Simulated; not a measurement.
Cf97+, 1 electrons, occupied as 1s1 (the NIST ground configuration).

Method: non-relativistic Kohn-Sham, LB94 model potential, spin-polarised, spherical densities, point nucleus; open shells are filled with parallel spins first (spin-orbit coupling, left out, can overturn this in heavy ions); relativity is left out, which matters for an element this heavy; computed with a radial shooting solver on a logarithmic mesh with Libxc functionals.

Energy parts (eV):
part                  energy
kinetic            130580.13
electron-nucleus  -261249.19
Hartree               833.01
(The LB94 potential has no energy functional, so no total or exchange-correlation energy is given.)

Orbitals (lengths in bohr, moments of r in powers of bohr):
orbital  occ.  eigenvalue (eV)       <r^4>
1s up       1        -130435.4   2.444e-07
2s up       0        -32563.94  0.00003137
2p up       0        -32552.79  0.00001832

The highest occupied level is 1s up at -130435 eV. The electron density at the nucleus is 2.994e+05 e/bohr^3. The spin density at the nucleus is 299404 e/bohr^3 (1s 299404). For comparison, the ionisation energy in NIST's Atomic Spectra Database is 153124 eV (theoretical). In exact Kohn-Sham theory the highest level is minus the ionisation energy, but local and semilocal functionals leave it too shallow, through self-interaction and a potential that decays too fast; potentials with the right tail come closer. The density falls to 0.001 e/bohr^3 at r = 0.10 bohr. Spin moment in Bohr magnetons: 1. Summed over all electrons, <r^2> = 0.0003127 bohr^2, which gives a Langevin (diamagnetic) susceptibility term of -0.000248 x 10^-6 cm^3/mol.

Timing: the run behind this needed 0.05 s of wall time on one thread (processor not recorded).
